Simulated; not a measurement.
Reactions of C$_{2}$H$_{10}$B$_{2}$Si (`BB(C)C[SiH3]`).

Isolated molecules relaxed with PBE0-D4/def2-TZVP; ΔE leaves out vibrations. CBS: MP2 limit from def2 TZ/QZ plus the TZ coupled-cluster correction, frozen cores. This one scheme is used for every species. Double bonds are as drawn, so ΔE can hold a change between cis and trans. Functionals use def2-TZVPP. def2 core potentials past Kr. For Ge, In, Se, Te outer-core shells are correlated without core-valence functions, which leaves a few kJ/mol of doubt a bond. Scalar relativity is left out up to krypton. One conformer a species, not always the lowest.

| reaction | ωB97M-V (kJ/mol) | B2PLYP (kJ/mol) | PBE-D4 (kJ/mol) | CCSD(T)/CBS(def2) (kJ/mol) |
| --- | --- | --- | --- | --- |
| `BB(C)C[SiH3]` + `C=NC=N` → `C=N/C=N/[SiH3]` + `BB(C)C` | -29 | -34 | -25 | -26 |
| `BB(C)C[SiH3]` + `ClC[TeH]` → `[SiH3][Te]CCl` + `BB(C)C` | -44 | -49 | -51 | -49 |
| `BB(C)C[SiH3]` + `[NH2][In]([NH2])[OH]` → `C[O][In]([NH2])[NH2]` + `BBC[SiH3]` | 105 | 102 | 103 | 108 |
| `BB(C)C[SiH3]` + `CNB(F)S` → `CN(C)B(F)S` + `BBC[SiH3]` | 66 | 65 | 65 | 66 |
| `BB(C)C[SiH3]` + `[CH3][In]([OH])[F]` → `[CH3][In]([F])[O][SiH3]` + `BB(C)C` | -94 | -101 | -78 | -96 |
| `BB(C)C[SiH3]` + `[OH][GeH2][OH]` → `[OH][GeH]([OH])[SiH3]` + `BB(C)C` | 2 | -3 | -12 | 1 |
| `BB(C)C[SiH3]` + `N[SiH2]F` → `F[SiH2]N[SiH3]` + `BB(C)C` | -40 | -44 | -33 | -41 |
| `BB(C)C[SiH3]` + `[SiH3][SeH]` → `[SiH3]C[Se][SiH3]` + `BBC` | 68 | 65 | 65 | 65 |
| `BB(C)C[SiH3]` + `C#CO` → `C#COC[SiH3]` + `BBC` | 117 | 110 | 115 | 120 |
| `BB(C)C[SiH3]` + `CC(=N)Cl` → `C/C(Cl)=N\[SiH3]` + `BB(C)C` | -20 | -26 | -17 | -19 |

Largest T1 diagnostic: 0.016, for `[CH3][In]([OH])[F]`.

Wall-clock times of runs on species here (5 to 15 atoms): PBE-D4/def2-TZVPP single point (24 runs), 0.5 to 10 s each on 2 to 4 threads, plus one NVIDIA H100 GPU for one of the runs; CCSD(T)/def2-TZVPP single point (24 runs), 2 s to 9.7 min each on 2 to 4 threads, plus one NVIDIA H100 GPU for 3 of the runs. They ran on various AMD EPYC, Arm Neoverse and Intel Xeon processors (where recorded). Some hosts and some GPUs were shared with other jobs. The program was a development build.
